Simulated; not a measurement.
Input and output for GaCl2Me (CH₃Cl₂Ga).

```yaml
crystal:
  periodic: [false, false, false]
  atoms:
    - {symbol: Ga, position_ang: [0.463300, 0.809562, 0.004565]}
    - {symbol: Cl, position_ang: [2.607449, 0.925630, 0.023418]}
    - {symbol: Cl, position_ang: [-0.507906, 2.723899, -0.047362]}
    - {symbol: C, position_ang: [-0.503915, -0.871530, 0.014317]}
    - {symbol: H, position_ang: [-0.584198, -1.238023, -1.021031]}
    - {symbol: H, position_ang: [-1.515785, -0.729946, 0.418735]}
    - {symbol: H, position_ang: [0.041055, -1.619592, 0.607369]}
basis:
  gaussian: {orbitals: cc-pVTZ-DK}
hamiltonian: {xc: {name: HSE06}}
scf: {omitted_lower_state_checks: [starts]}
output: {forces: true}
```

```sh
$ dft run in.yaml --threads 4 --pin off --events-out ev --progress --plain --max-ram 3916MiB
```

It prints (some lines left out):

```
Functional definition: HSE06
1380 factors; their error is unknown
94 factors; integrals over basis functions are off by at most 3.5e-7 eV
mean field evaluation 1: about -79085.4057 eV, gradient 5.6e1 eV
mean field evaluation 2: about -79079.8822 eV, gradient 6.9e1 eV
mean field evaluation 4: about -79092.1058 eV, gradient 3.0e0 eV
mean field evaluation 8: about -79092.4982 eV, gradient 3.9e-1 eV
mean field evaluation 16: about -79092.4983 eV, gradient 6.6e-5 eV
mean field -79092.49826098 eV, -2906.5957002702 hartree, gradient 6.6e-5 eV, S^2 0.000000; 0 other end points of the search recorded, 0 dependent functions left out
reference -79092.49829985 eV, -2906.5957016986 hartree; 37, 37 occupied and 146, 146 virtual orbitals, 1380 factors
Total energy: -79092.49829985 eV, -2906.5957016986 hartree
Relativity: scalar
Atom 0 at     0.463300     0.809562     0.004565 Å, force     0.040963     0.076242     0.008456 eV/Å
Atom 1 at     2.607449     0.925630     0.023418 Å, force    -0.159200    -0.000009    -0.002451 eV/Å
Atom 2 at    -0.507906     2.723899    -0.047362 Å, force     0.080370    -0.136426     0.002912 eV/Å
Atom 3 at    -0.503915    -0.871530     0.014317 Å, force    -0.144444    -0.255152    -0.009548 eV/Å
Atom 4 at    -0.584198    -1.238023    -1.021031 Å, force     0.025045     0.106476     0.294431 eV/Å
Atom 5 at    -1.515785    -0.729946     0.418735 Å, force     0.310343    -0.026625    -0.118958 eV/Å
Atom 6 at     0.041055    -1.619592     0.607369 Å, force    -0.153076     0.235493    -0.174842 eV/Å
Dipole moment:    -0.305795    -0.531202     0.004179 e Å
Checks for a lower state left out: starts
```

It took 3.4 s on 4 threads of Arm Neoverse V2 on a shared host, peak host memory 0.6 GiB.

DK, ANO-RCC and x2c sets are all-electron and run with scalar relativity unless a key says otherwise. HSE06 is defined as in plane-wave codes, on full-range PBE exchange.
